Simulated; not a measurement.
**What each rung costs, and what it gives**

The pair of Ag⁺ (SMILES [Ag+], atom 1) and C4H4O (SMILES c1ccoc1, atoms 2–10), both closed shells, in one local arrangement (a lower one may exist), relaxed at PBE0-D4/def2-TZVP:

```xyz
10
angstrom
Ag 0.1103 -2.0907 -1.2124
C -0.8603 -0.3440 -0.0023
C -0.3952 0.8889 -0.5658
C 0.8304 1.0991 -0.0334
O 1.1775 0.0915 0.8000
C 0.1673 -0.7874 0.8296
H -1.8721 -0.7302 -0.0161
H -0.9250 1.5351 -1.2470
H 1.5613 1.8833 -0.1517
H 0.2058 -1.5456 1.5990
```

Interaction energies are counterpoise-corrected; the time is that of the whole pair.

Computed with an electronic-structure code (basis: as named in each row); correlated methods freeze the cores. Filled d shells of the heavier atoms are correlated. Core potentials replace the inner electrons of the atoms past krypton. B3LYP uses VWN-RPA correlation. Extrapolation: Hartree–Fock as exp(−7.88 √X), correlation as X^−2.97.

Times are rough, for one single point on 2 threads of a shared host (AMD EPYC 7R13), with one NVIDIA H100 (or a share of it) where marked.

The estimate by CCSD(T) at an estimated basis limit (MP2 extrapolated from triple and quadruple zeta, plus CCSD(T) − MP2 in triple zeta) is -40.62 kcal/mol.

```json
{"method": "SPW92", "basis": "def2-SVP", "time (s)": "1", "interaction energy (kcal/mol)": "-58.85", "method less estimate": "-18.23"}
{"method": "PBE-D4", "basis": "def2-SVP", "time (s)": "2", "interaction energy (kcal/mol)": "-46.75", "method less estimate": "-6.13"}
{"method": "HSE06-D4", "basis": "def2-TZVPPD", "time (s)": "2 (H100)", "interaction energy (kcal/mol)": "-43.53", "method less estimate": "-2.91"}
{"method": "revPBE-D4", "basis": "def2-TZVPPD", "time (s)": "2 (H100)", "interaction energy (kcal/mol)": "-45.07", "method less estimate": "-4.45"}
{"method": "B3LYP-D4", "basis": "def2-TZVPPD", "time (s)": "2 (H100)", "interaction energy (kcal/mol)": "-43.25", "method less estimate": "-2.63"}
{"method": "BLYP-D4", "basis": "def2-TZVPPD", "time (s)": "2 (H100)", "interaction energy (kcal/mol)": "-46.97", "method less estimate": "-6.35"}
{"method": "PBE0-D4", "basis": "def2-SVP", "time (s)": "3", "interaction energy (kcal/mol)": "-41.15", "method less estimate": "-0.53"}
{"method": "PBE-D4", "basis": "def2-TZVPPD", "time (s)": "3 (H100)", "interaction energy (kcal/mol)": "-48.78", "method less estimate": "-8.16"}
{"method": "r2SCAN-D4", "basis": "def2-TZVPPD", "time (s)": "3 (H100)", "interaction energy (kcal/mol)": "-48.51", "method less estimate": "-7.89"}
{"method": "B2PLYP", "basis": "def2-TZVPPD", "time (s)": "3 (H100)", "interaction energy (kcal/mol)": "-39.89", "method less estimate": "0.72"}
{"method": "B97M-V", "basis": "def2-TZVPPD", "time (s)": "3 (H100)", "interaction energy (kcal/mol)": "-45.15", "method less estimate": "-4.53"}
{"method": "wB97X-V", "basis": "def2-TZVPPD", "time (s)": "3 (H100)", "interaction energy (kcal/mol)": "-39.63", "method less estimate": "0.99"}
{"method": "PBE0-D4", "basis": "def2-TZVPPD", "time (s)": "3 (H100)", "interaction energy (kcal/mol)": "-43.53", "method less estimate": "-2.91"}
{"method": "wB97M-V", "basis": "def2-TZVPPD", "time (s)": "3 (H100)", "interaction energy (kcal/mol)": "-39.81", "method less estimate": "0.81"}
{"method": "MP2", "basis": "def2-QZVPPD", "time (s)": "4 (H100)", "interaction energy (kcal/mol)": "-43.33", "method less estimate": "-2.71"}
{"method": "CCSD(T)", "basis": "def2-TZVPPD", "time (s)": "6 (H100)", "interaction energy (kcal/mol)": "-36.94", "method less estimate": "3.68"}
{"method": "wB97M-V", "basis": "def2-SVP", "time (s)": "9", "interaction energy (kcal/mol)": "-37.66", "method less estimate": "2.96"}
{"method": "CCSD(T)", "basis": "def2-SVP", "time (s)": "33", "interaction energy (kcal/mol)": "-29.74", "method less estimate": "10.87"}
```

T1 diagnostic: at most 0.014. The restricted Hartree–Fock reference is unstable towards an unrestricted one at one or more of these structures.
